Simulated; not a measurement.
Species: In2+. Configuration: [Kr] 4d10 5s1. All-electron calculation, scalar-relativistic Kohn-Sham, PBE, spin-unpolarised, spherical densities, point nucleus. Program: a radial shooting solver on a logarithmic mesh with Libxc functionals.

Unscreened Slater integrals over Kohn-Sham orbitals (cm^-1). Empty in this configuration: 5p.

integral,value
"F0(5s,5s)",84438
"F0(5s,4d)",102830
"G2(5s,4d)",15512
"F0(5s,4p)",105920
"G1(5s,4p)",6926.4
"F0(5s,4s)",106790
"G0(5s,4s)",4614.6
"F0(5s,5p)",75638
"G1(5s,5p)",49405
"F0(4d,4d)",170910
"F2(4d,4d)",85226
"F4(4d,4d)",55838
"F0(4d,4p)",189180
"F2(4d,4p)",94004
"G1(4d,4p)",118870
"G3(4d,4p)",72845
"F0(4d,4s)",195010
"G2(4d,4s)",88450
"F0(4d,5p)",86827
"F2(4d,5p)",23875
"G1(4d,5p)",9044.1
"G3(4d,5p)",7743.0
"F0(4p,4p)",214310
"F2(4p,4p)",112330
"F0(4p,4s)",222810
"G1(4p,4s)",151300
"F0(4p,5p)",88731
"F2(4p,5p)",18567
"G0(4p,5p)",3567.9
"G2(4p,5p)",4522.2
"F0(4s,4s)",232530
"F0(4s,5p)",89300
"G1(4s,5p)",4853.2
"F0(5p,5p)",69495
"F2(5p,5p)",37573

Run time: the run behind this took 0.13 s of wall time on one thread (processor not recorded).
